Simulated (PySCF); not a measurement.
A GIAO shielding run with PySCF 2.14 (density fitting, non-relativistic, gas phase) on SMILES C=CCN[SiH2]OC, C₄H₁₁NOSi:

```
$ OMP_NUM_THREADS=1 python probes_run.py task.json out

{"job": {"kind": "nmr", "xc": "PBE0", "basis": "pcSseg-1"}, "charge": 0, "multiplicity": 1}
C     -3.469842     0.553417     0.605996
C     -2.637416     0.349676    -0.396461
C     -1.532876    -0.664736    -0.397624
N     -0.275766    -0.074525    -0.778172
Si     1.216164    -0.507013    -0.081466
O      2.233097     0.393241    -0.971632
C      3.605491     0.488122    -0.782994
H     -4.254199     1.289957     0.557540
H     -3.405113    -0.017154     1.517736
H     -2.714810     0.935914    -1.303184
H     -1.806818    -1.482876    -1.085570
H     -1.414146    -1.096102     0.596792
H     -0.292742     0.341721    -1.696057
H      1.582866    -1.931939    -0.183768
H      1.225263    -0.128405     1.336942
H      4.012685     1.143990    -1.553628
H      4.082584    -0.492474    -0.861087
H      3.836819     0.905504     0.200220
```

Hardware: 1 thread of an Arm Neoverse N1, shared host. The job also computes population analyses, field gradients.

(1) How large is the calculation?

(2) How long does it take, and how much memory does it need?

Answers

(1) 64 electrons, 181 basis functions and 956 auxiliary functions.

(2) 51 s of wall time, with 14 SCF cycles and 4 response iterations; peak memory 0.81 GiB. Times on a shared host scatter by some tens of per cent.
